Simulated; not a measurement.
Reactions of BFH₂Se (`FB[SeH]`).

Program: an electronic-structure code. Geometries: PBE0-D4/def2-TZVP. ΔE: electronic, gas phase. CCSD(T)/CBS adds triple-zeta CCSD(T) − MP2 to the extrapolated MP2 energy (def2 sets, frozen cores). This one scheme is used for every species. Functionals use def2-TZVPP. Elements past krypton have def2 core potentials. For In, Se outer-core shells are correlated without core-valence functions, which leaves a few kJ/mol of doubt a bond. Scalar relativity is left out up to krypton. Each species was taken in one conformer, which may not be the lowest.

```
                                              reaction  CCSD(T)/CBS(def2) (eV)
               `FB[SeH]` + `OPO` → `OP(O)[SeH]` + `BF`                    0.48
                          `FB[SeH]` + H₂ → H₂Se + `BF`                       ?
               `FB[SeH]` + `BN=C` → `C=NB[SeH]` + `BF`                    0.18
                      `FB[SeH]` + `BO` → `BOBF` + H₂Se                   -0.52
                `FB[SeH]` + H₂Se → `[SeH][SeH]` + `BF`                       ?
 `FB[SeH]` + `O=CO[SiH3]` → `O=C([SeH])O[SiH3]` + `BF`                    1.03
`FB[SeH]` + `[F][InH][F]` → `[F][In]([F])[SeH]` + `BF`                   -0.29
           `FB[SeH]` + `C#C[SeH]` → `C#C[Se]BF` + H₂Se                    0.01
                   `FB[SeH]` + `CC` → `CCB[SeH]` + H–F                    1.26
                `FB[SeH]` + `N=C=O` → `O=C=NBF` + H₂Se                       ?
```

Fill in the missing values. (An estimate is asked.)

The program gave: `FB[SeH]` + H₂ → H₂Se + `BF`: +0.58 eV; `FB[SeH]` + H₂Se → `[SeH][SeH]` + `BF`: +0.79 eV; `FB[SeH]` + `N=C=O` → `O=C=NBF` + H₂Se: -0.43 eV.

Largest T1 diagnostic: 0.018, for `N=C=O`.

Wall times of runs on species here (2 to 11 atoms): PBE0-D4/def2-TZVPP single point (22 runs), 0.05 to 5.5 s each on 2 to 4 threads; PBE0-D4/def2-TZVP vibrational analysis (20 runs), 0.15 s to 2.8 min each on 2 threads. They ran on various AMD EPYC, Arm Neoverse and Intel Xeon processors (where recorded). Some hosts were shared, so the times are rough. The program was a development build.
